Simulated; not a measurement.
`[SiH3]N[CH2][GeH3]` + `COB(O)O` → `COB(O)O[SiH3]` + `N[CH2][GeH3]`  (ligand exchange at the Si–N bond)

Calculated with an electronic-structure code (gas phase, PBE0-D4/def2-TZVP geometries, no zero-point term in ΔE). CCSD(T)/CBS is the MP2 limit (def2-TZVPP, def2-QZVPP) plus CCSD(T) − MP2 in def2-TZVPP, frozen cores. Functionals use def2-TZVPP. For Ge outer-core shells are correlated without core-valence functions, which leaves a few kJ/mol of doubt a bond. Scalar relativity is left out up to krypton. One conformer a species, not always the lowest.

`[SiH3]N[CH2][GeH3]`:

Z-matrix (Å, degrees):
```
Si
N 1 1.719
H 1 1.486 2 107.4
H 1 1.495 2 114.8 3 120.7
H 1 1.488 2 108.5 3 -119.9
C 2 1.449 1 122.7 3 175.5
H 2 1.008 1 118.1 3 -31.1
Ge 6 1.970 2 111.2 1 -150.8
H 6 1.099 2 113.5 1 85.4
H 6 1.095 2 109.1 1 -33.0
H 8 1.542 6 108.2 2 -52.6
H 8 1.540 6 111.1 2 -172.2
H 8 1.537 6 110.1 2 66.1
```

`COB(O)O`:

Z-matrix (Å, degrees):
```
C
O 1 1.413
H 1 1.090 2 107.6
H 1 1.093 2 111.2 3 119.5
H 1 1.093 2 111.2 3 -119.5
B 2 1.361 1 120.2 3 -180.0
O 6 1.366 2 120.6 1 0.0
O 6 1.368 2 119.6 1 -180.0
H 7 0.959 6 111.8 2 180.0
H 8 0.960 6 111.8 2 0.0
```

`COB(O)O[SiH3]`:

```xyz
13

C    -0.317    2.013   -0.495
O    -0.339    0.630   -0.247
B     0.746   -0.027    0.273
O     1.929    0.573    0.591
O     0.636   -1.365    0.487
Si   -0.631   -2.384    0.222
H    -1.282    2.297   -0.914
H    -0.163    2.587    0.426
H     0.461    2.281   -1.220
H     1.953    1.516    0.424
H    -1.810   -1.982    1.031
H    -0.182   -3.734    0.638
H    -1.003   -2.405   -1.215
```

`N[CH2][GeH3]`:

Cartesian coordinates in Å:
```
N 0.878 -1.256 -0.110
C -0.418 -0.597 -0.159
Ge -0.234 1.282 0.390
H 1.518 -0.846 -0.779
H 0.797 -2.238 -0.341
H -0.925 -0.633 -1.135
H -1.086 -1.073 0.563
H 0.856 1.950 -0.472
H 0.176 1.376 1.867
H -1.560 2.035 0.176
```

```
             level  ΔE (kJ/mol)  difference from CCSD(T)/CBS
         r2SCAN-D4        -31.0                          0.3
           ωB97M-V        -30.3                          1.0
               PBE        -25.1                          6.2
            r2SCAN        -31.2                          0.1
              PBE0        -26.9                          4.4
     HF/def2-TZVPP        -39.8                         -8.5
    MP2/def2-TZVPP        -29.3                          2.0
SCS-MP2/def2-TZVPP        -32.0                         -0.7
   CCSD/def2-TZVPP        -32.2                         -0.9
CCSD(T)/def2-TZVPP        -31.3                          0.0
     HF/def2-QZVPP        -40.9                         -9.6
    MP2/def2-QZVPP        -29.7                          1.6
SCS-MP2/def2-QZVPP        -32.3                         -1.0
      HF/CBS(def2)        -41.1                         -9.8
     MP2/CBS(def2)        -29.4                          1.9
    CCSD/CBS(def2)        -32.3                         -1.0
       CCSD(T)/CBS        -31.3                            0
```

Largest T1 diagnostic among the species: 0.012.

In def2-TZVPP, CCSD(T) changes the Hartree–Fock value by +8.6 kJ/mol (the triples alone add +0.9 kJ/mol) and MP2 changes it by +10.6 kJ/mol.

CCSD(T)/CBS has its own doubt, a few kJ/mol and more with outer-core shells, so smaller differences from it don't rank the levels.

Wall-clock times of runs on species here (10 to 13 atoms): PBE0-D4/def2-TZVPP single point (4 runs), 1.5 to 4.4 s each on 2 to 4 threads, plus one NVIDIA H100 GPU for one of the runs; r2SCAN-D4/def2-TZVPP single point (4 runs), 2.7 to 7 s each on 2 to 4 threads, plus one NVIDIA H100 GPU for one of the runs; wB97M-V/def2-TZVPP single point (4 runs), 3.8 to 16 s each on 2 to 4 threads, plus one NVIDIA H100 GPU for one of the runs; MP2/def2-QZVPP single point (4 runs), 3.4 to 38 s each on 2 to 4 threads, plus one NVIDIA H100 GPU for one of the runs; CCSD(T)/def2-TZVPP single point (4 runs), 4.7 s to 5.3 min each on 2 to 4 threads, plus one NVIDIA H100 GPU for one of the runs; PBE0-D4/def2-TZVP vibrational analysis (3 runs), 72 s to 2.3 min each on 2 to 4 threads. They ran on various AMD EPYC, Arm Neoverse and Intel Xeon processors (where recorded). Some hosts and some GPUs were shared, so the times are rough. The program was a development build.
